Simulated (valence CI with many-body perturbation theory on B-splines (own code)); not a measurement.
**Energy levels of Bk XVII**

Calculated by valence CI with perturbative core correlation (CI+MBPT): three valence electrons over a frozen Dirac-Fock core [Xe] 4f14 5d10, radial functions for each j: 8 s, 8 p, 9 d, 9 f, 6 g, 3 h, 2 i, with the one-electron correlation potential Σ1 (screened to all orders), the two-electron term Σ2, the three-electron term Σ3, Breit, model QED; selected single and double excitations, second order for the rest (own B-spline code, finite nucleus).

No measured spectrum was set against this ion. As an estimate, terms of the open shell hold to a few per cent of their energy, and close levels can change places; configurations with another count of f electrons can be misplaced by thousands of cm⁻¹. Core correlation moves these levels by up to 16000 cm⁻¹, and in measured spectra 5 to 20 % of such shifts remained as error; rates that hang on mixing are uncertain with them. The lowest computed level is not the ground level that NIST lists (2F°5/2, for many ions itself from theory).

Levels 1 to 45 of 71, with energies above the lowest level, (6s^2 6p1/2) J=1/2. "Leading %" is the weight of the configuration and term that name the level; weights of strongly mixed levels are sums over their largest components and can fall short. In the jj column 3d3/2^4 stands for four electrons in 3d with j = 3/2.

| No. | Configuration | Term | J | E (eV) | Leading % | g | Leading jj |
| --- | --- | --- | --- | --- | --- | --- | --- |
| 1 | 6s²6p | ²P° | 1/2 | 0.000 | 99 | 0.665 | 6s^2 6p1/2 (99 %) |
| 2 | 5f6s² | ²F° | 5/2 | 1.126 | 99 | 0.855 | 5f5/2 6s^2 (99 %) |
| 3 | 5f6s² | ²F° | 7/2 | 3.437 | 99 | 1.142 | 5f7/2 6s^2 (99 %) |
| 4 | 6s²6p | ²P° | 3/2 | 24.965 | 99 | 1.333 | 6s^2 6p3/2 (99 %) |
| 5 | 5f6s6p | ⁴G | 5/2 | 26.310 | 63 | 0.734 | 5f5/2 6s 6p1/2 (98 %) |
| 6 | 5f6s6p | ⁴G | 7/2 | 28.026 | 45 | 0.993 | 5f5/2 6s 6p1/2 (61 %) |
| 7 | 5f6s6p | ⁴F | 3/2 | 28.135 | 40 | 0.582 | 5f5/2 6s 6p1/2 (68 %) |
| 8 | 6s6p² | ⁴P | 1/2 | 28.238 | 54 | 2.197 | 6s 6p1/2^2 (89 %) |
| 9 | 5f²6s | ⁴H | 7/2 | 28.350 | 74 | 0.746 | 5f5/2^2 6s (77 %) |
| 10 | 5f6s6p | ⁴D | 5/2 | 28.576 | 18 | 1.043 | 5f5/2 6s 6p1/2 (74 %) |
| 11 | 5f²6s | ⁴H | 9/2 | 28.951 | 63 | 1.007 | 5f5/2^2 6s (79 %) |
| 12 | 5f6s6p | ⁴D | 7/2 | 29.169 | 36 | 1.199 | 5f7/2 6s 6p1/2 (75 %) |
| 13 | 5f²6s | ⁴F | 3/2 | 30.080 | 66 | 0.487 | 5f5/2^2 6s (56 %) |
| 14 | 5f²6s | ⁴H | 9/2 | 30.223 | 22 | 1.157 | 5f7/2 6s 6p1/2 (50 %) |
| 15 | 5f²6s | ⁴F | 5/2 | 30.433 | 70 | 1.053 | 5f5/2^2 6s (50 %) |
| 16 | 5f²6s | ⁴H | 11/2 | 30.628 | 94 | 1.129 | 5f5/2 5f7/2 6s (93 %) |
| 17 | 5f²6s | ²G | 7/2 | 31.163 | 27 | 1.024 | 5f7/2 6s 6p1/2 (55 %) |
| 18 | 5f²6s | ⁴F | 7/2 | 31.345 | 87 | 1.211 | 5f5/2 5f7/2 6s (86 %) |
| 19 | 5f6s6p | ²F | 5/2 | 31.393 | 31 | 1.026 | 5f7/2 6s 6p1/2 (73 %) |
| 20 | 5f²6s | ²H | 9/2 | 31.804 | 51 | 1.017 | 5f5/2 5f7/2 6s (57 %) |
| 21 | 5f²6s | ⁴H | 13/2 | 32.021 | 92 | 1.217 | 5f7/2^2 6s (60 %) |
| 22 | 5f²6s | ⁴F | 9/2 | 32.267 | 49 | 1.180 | 5f5/2 5f7/2 6s (68 %) |
| 23 | 5f²6s | ²F | 5/2 | 32.752 | 31 | 1.080 | 5f5/2 5f7/2 6s (54 %) |
| 24 | 5f²6s | ²G | 7/2 | 33.184 | 41 | 0.971 | 5f5/2 5f7/2 6s (52 %) |
| 25 | 5f²6s | ⁴P | 1/2 | 33.285 | 88 | 2.579 | 5f5/2^2 6s (59 %) |
| 26 | 5f²6s | ⁴P | 3/2 | 33.521 | 69 | 1.434 | 5f5/2 5f7/2 6s (90 %) |
| 27 | 5f²6s | ⁴P | 5/2 | 33.603 | 43 | 1.227 | 5f5/2 5f7/2 6s (98 %) |
| 28 | 5f²6s | ²H | 11/2 | 33.748 | 60 | 1.026 | 5f5/2 5f7/2 6s (80 %) |
| 29 | 5f²6s | ²G | 9/2 | 33.945 | 59 | 1.160 | 5f7/2^2 6s (86 %) |
| 30 | 5f²6s | ²D | 3/2 | 34.330 | 46 | 1.144 | 5f5/2 5f7/2 6s (69 %) |
| 31 | 5f²6s | ²I | 13/2 | 34.914 | 91 | 1.089 | 5f5/2 5f7/2 6s (60 %) |
| 32 | 5f²6s | ²F | 7/2 | 35.086 | 75 | 1.092 | 5f7/2^2 6s (89 %) |
| 33 | 5f²6s | ²I | 11/2 | 35.297 | 61 | 0.988 | 5f7/2^2 6s (73 %) |
| 34 | 5f²6s | ²P | 1/2 | 35.787 | 92 | 0.798 | 5f5/2 5f7/2 6s (79 %) |
| 35 | 5f²6s | ²D | 5/2 | 35.923 | 51 | 1.337 | 5f7/2^2 6s (97 %) |
| 36 | 5f²6s | ²P | 3/2 | 37.268 | 79 | 1.235 | 5f7/2^2 6s (73 %) |
| 37 | 5f²6s | ²S | 1/2 | 40.702 | 87 | 1.964 | 5f7/2^2 6s (83 %) |
| 38 | 6s6p² | ⁴P | 3/2 | 50.079 | 88 | 1.626 | 6s 6p1/2 6p3/2 (96 %) |
| 39 | 5f6s6p | ⁴F | 7/2 | 51.067 | 44 | 1.143 | 5f5/2 6s 6p3/2 (97 %) |
| 40 | 5f6s6p | ⁴F | 5/2 | 51.109 | 42 | 1.084 | 5f5/2 6s 6p3/2 (87 %) |
| 41 | 5f6s6p | ⁴D | 3/2 | 51.872 | 60 | 0.952 | 5f5/2 6s 6p3/2 (95 %) |
| 42 | 5f6s6p | ⁴G | 9/2 | 51.995 | 53 | 1.221 | 5f5/2 6s 6p3/2 (68 %) |
| 43 | 5f6s6p | ⁴D | 1/2 | 52.385 | 100 | -0.003 | 5f5/2 6s 6p3/2 (100 %) |
| 44 | 6s6p² | ²D | 5/2 | 52.517 | 46 | 1.321 | 6s 6p1/2 6p3/2 (78 %) |
| 45 | 5f6s6p | ⁴G | 11/2 | 53.607 | 100 | 1.272 | 5f7/2 6s 6p3/2 (100 %) |

Where two levels of one J and parity lie close, their mixing, g and order are uncertain.

The ionisation energy to 6s² ¹S0 of the next ion comes out as 295.4 eV (NIST: 303 ± 15 eV (theoretical)). All 71 levels together are meant to be complete up to 60.635 eV.

Cost: the calculation behind this needed 3.8 min on one thread of Arm Neoverse V1. The host was shared, so the time is rough.
